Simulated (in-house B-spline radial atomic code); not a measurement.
Successive ionisation energies of francium; each step leads to the configuration of the next row (after the last: [Ar] 3d6). NIST's values go from ground level to ground level; the uncertainty of those that are theory runs from under 0.1 % in few-electron ions to several per cent in heavy many-electron ones. Computed with an all-electron radial atomic-structure program (B-spline basis): non-relativistic Hartree-Fock, average of the configuration, point nuclei.

This level leaves out relativity, spin-orbit splitting included, which matters for heavy ions.

| ion | configuration | ionisation energy (eV) | tabulated value (eV) | tabulated kind | computed minus tabulated (eV) | highest orbital | largest mean radius (bohr) |
| --- | --- | --- | --- | --- | --- | --- | --- |
| Fr54+ | [Ar] 3d10 4s2 4p3 | 3199.9 | 3257 | tabulated theory | -57 | 4p | 0.3451 |
| Fr55+ | [Ar] 3d10 4s2 4p2 | 3268.0 | 3556 | tabulated theory | -288 | 4p | 0.34389 |
| Fr56+ | [Ar] 3d10 4s2 4p1 | 3336.6 | 3635 | tabulated theory | -298 | 4p | 0.3427 |
| Fr57+ | [Ar] 3d10 4s2 | ? | ? | tabulated theory | ? | ? | ? |
| Fr58+ | [Ar] 3d10 4s1 | ? | ? | semi-empirical | ? | ? | ? |
| Fr59+ | [Ar] 3d10 | 6395.7 | 6365 | tabulated theory | 31 | 3d | 0.17738 |
| Fr60+ | [Ar] 3d9 | 6553.1 | 6516 | tabulated theory | 37 | 3d | 0.17663 |
| Fr61+ | [Ar] 3d8 | 6711.9 | 6678 | tabulated theory | 34 | 3d | 0.17589 |
| Fr62+ | [Ar] 3d7 | 6872.2 | 6849 | tabulated theory | 23 | 3d | 0.17515 |

Question: Fill in the row of Fr57+.

Answer: ionisation energy (eV): 3500.8; tabulated value (eV): 3828; computed minus tabulated (eV): -327; highest orbital: 4s; largest mean radius (bohr): 0.34152.

Question: Fill in the row of Fr58+.

Answer: ionisation energy (eV): 3571.9; tabulated value (eV): 3907; computed minus tabulated (eV): -335; highest orbital: 4s; largest mean radius (bohr): 0.34007.

Question: Where is the largest jump?

Answer: From Fr58+ to Fr59+, by a factor of 1.79 (3571.9 to 6395.7 eV); the highest orbital goes from 4s to 3d.

Run times: 10 timed runs behind this needed 0.03 to 0.11 s of wall time each (median 0.06 s), on one thread (processor not recorded).
